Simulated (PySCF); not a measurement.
C2HO, charge -1, singlet, at the geometry optimised at the base level. Base run: HF/6-31G*, frequencies in PySCF.

The PySCF input:
```python
from pyscf import gto, scf
from pyscf.hessian import thermo

mol = gto.M(
    atom='''
C    -0.000000   -0.000000   -1.227875
C    -0.000000   -0.000000   -0.010322
H    -0.000000   -0.000000   -2.279943
O     0.000000    0.000000    1.213641
''',
    basis='6-31g*',
    charge=-1,
    spin=0,
    verbose=3,
)

mf = scf.RHF(mol)
mf.kernel()
hess = mf.Hessian().kernel()
freq = thermo.harmonic_analysis(mf.mol, hess)
print('frequencies / cm-1', freq['freq_wavenumber'].round(1))
th = thermo.thermo(mf, freq['freq_au'], 298.15, 101325)
thermo.dump_thermo(mf.mol, th)
```

The base run was repeated with changes; each row names its change, and settings that it needs were set with it.

```csv
change,"lowest frequency (cm⁻¹, imaginary negative)",highest frequency (cm⁻¹),ZPE (kcal/mol),G - E (kcal/mol),S (cal/mol/K),symmetry number
base,203,3670,13.05,-0.88,56.5,1
"geometry = the start, not optimised at this level",416,3571,12.64,-1.53,56.7,1
pressure (Pa) = 1000,203,3670,13.05,-3.62,65.7,1
"geometry = optimised, then displaced by 0.05 Å",496,3567,12.46,-1.36,55.5,1
"basis, same geometry = cc-pVDZ",?,?,?,?,?,1
"basis, same geometry = STO-3G",245,3885,13.91,0.09,55.9,1
rotations projected out = off,1,3670,13.06,-7.35,82.2,1
isotope = D at atom 3,158,2824,11.46,-,-,-
temperature (K) = 400,203,3670,13.05,-6.84,60.4,1
```

Q: Complete the blanks.

A: 
- basis, same geometry = cc-pVDZ, lowest frequency (cm⁻¹, imaginary negative): -114
- basis, same geometry = cc-pVDZ, highest frequency (cm⁻¹): 3715
- basis, same geometry = cc-pVDZ, ZPE (kcal/mol): 12.51
- basis, same geometry = cc-pVDZ, G - E (kcal/mol): -0.87
- basis, same geometry = cc-pVDZ, S (cal/mol/K): 52.4

Harmonic values, unscaled, for an ideal gas; the base geometry was optimised at the base level, and rows that don't name a geometry use it. Imaginary modes are left out of ZPE, G and S. With cc-pVDZ at the 6-31G* geometry the lowest, doubly degenerate bend is imaginary, and leaving that pair out accounts for most of the fall in ZPE and S. That geometry is not a stationary point for cc-pVDZ, so the imaginary pair does not show whether the ion would bend once reoptimised in that basis.
